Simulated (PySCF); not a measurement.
**Diatomic anions of Si with the halogens**

CCSD(T) with double-zeta basis sets in PySCF, for the lowest determinant that a PBE0 search found; no spin–orbit coupling. De refers to high-spin ground-configuration atoms (the charge goes to the atom of lower measured ionisation energy or higher electron affinity, which is not always the lowest computed limit).

```csv
M,basis,"reference, frozen orbitals",charged atom,state (unpaired electrons),Re (Å),ωe (cm⁻¹),De (eV)
F,def2-SVPD,"UHF, 6",F−,triplet (π ↑↑),1.794,580,2.80
Cl,def2-SVPD,"UHF, 10",Cl−,triplet (π ↑↑),2.351,309,1.53
At,def2-SVPD,"UHF, 9",At−,triplet (π ↑↑),2.870,192,n/a
```

The shortest bond is that of SiF⁻ (1.794 Å), the longest that of SiAt⁻ (2.870 Å).

Down a group the atoms grow and get heavier, so bonds lengthen and wavenumbers fall; this series shows no clear exception.

Correlated steps freeze the inner cores (6 to 10 orbitals); shallow outer-core shells are correlated. Correlated levels converge slowly with the basis: in double zeta they bind strong bonds too weakly, by up to about 1 eV, and carry superposition errors of some tenths. Spin–orbit coupling is left out, which matters for elements this heavy, above all for dissociation energies. For an ion De counts to the pair picked by the measured ionisation energies or electron affinities, which need not be the lowest pair at this level. States were picked by a PBE0 search and need not be the measured ground states.
